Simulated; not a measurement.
Program: an electronic-structure code. Geometries: PBE0-D4/def2-TZVP. ΔE: electronic, gas phase. CCSD(T)/CBS is the MP2 limit (def2-TZVPP, def2-QZVPP) plus CCSD(T) − MP2 in def2-TZVPP, frozen cores. This one scheme is used for every species. DFT in def2-TZVPP. B3LYP here is the variant with VWN-RPA as its local correlation; programs differ in this. For Br outer-core shells are correlated without core-valence functions, which leaves a few kJ/mol of doubt a bond. Scalar relativity is left out up to krypton. Each species was taken in one conformer, which may not be the lowest.

`C=C(Br)OC` + `BC` → `C=C(Br)BC` + CH₃OH  (formal exchange of groups at a C–O bond)

`C=C(Br)OC`:

Cartesian coordinates in Å:
```
C 0.623 1.764 -0.161
C 0.081 0.602 -0.485
Br 0.459 -0.197 -2.186
O -0.809 -0.038 0.273
C -0.544 -1.398 0.583
H 1.261 2.297 -0.848
H 0.400 2.194 0.808
H -1.352 -1.720 1.237
H -0.534 -2.009 -0.323
H 0.415 -1.494 1.101
```

`BC`:

Z-matrix (Å, degrees):
```
C
B 1 1.548
H 1 1.091 2 115.2
H 1 1.105 2 103.3 3 -114.8
H 1 1.091 2 115.2 3 130.4
H 2 1.199 1 120.9 3 -157.0
H 2 1.199 1 120.9 3 26.7
```

`C=C(Br)BC`:

```xyz
11

C     0.128    2.055    0.530
C    -0.351    0.900    0.067
Br   -2.104    0.889   -0.688
B     0.461   -0.416    0.130
C    -0.031   -1.791   -0.383
H    -0.426    2.987    0.510
H     1.127    2.067    0.954
H     1.566   -0.288    0.583
H     0.342   -1.874   -1.418
H    -1.116   -1.892   -0.439
H     0.403   -2.636    0.154
```

CH₃OH:

```xyz
6

C     0.169    0.276    0.149
O    -0.077   -0.735   -0.801
H     1.062    0.810   -0.177
H     0.360   -0.128    1.150
H    -0.655    0.998    0.213
H    -0.859   -1.221   -0.534
```

```tsv
level	ΔE (eV)
B3LYP-D4	-0.84
CCSD(T)/def2-TZVPP	-0.90
```

(1) What does CCSD(T)/CBS give? (Best estimate.)

Largest T1 diagnostic among the species: 0.010.

## Answers

(1) Computed: -0.94 eV. The listed levels differ from it by 0.10, 0.04 eV.

In def2-TZVPP, CCSD(T) changes the Hartree–Fock value by −0.03 eV (the triples alone add +0.01 eV) and MP2 changes it by −0.05 eV. From PBE to PBE0 (25 % exact exchange), in def2-TZVPP and without D4, ΔE moves by −0.04 eV.

CCSD(T)/CBS has its own doubt, a few kJ/mol and more with outer-core shells, so smaller differences from it don't rank the levels.

Wall times of runs on species here (6 to 11 atoms): PBE0-D4/def2-TZVPP single point (4 runs), 1.2 to 2.8 s each on 2 to 4 threads; B3LYP-D4/def2-TZVPP single point (4 runs), 1.6 to 4.5 s each on 2 to 4 threads; PBE0-D4/def2-TZVP relaxation (4 runs), 6 to 70 s each on 2 to 4 threads; PBE0-D4/def2-TZVP vibrational analysis (3 runs), 29 s to 2.3 min each on 2 to 4 threads; CCSD(T)/def2-QZVPP single point (2 runs), 6.5 to 87 s each on 2 threads, plus one NVIDIA H100 GPU for one of the runs; CCSD(T)/def2-TZVPP single point (4 runs), 6.5 s to 3.4 min each on 2 to 4 threads. They ran on Arm Neoverse V2 or virtual AMD Turin (where recorded). Some hosts and some GPUs were shared with other jobs. The program was a development build.
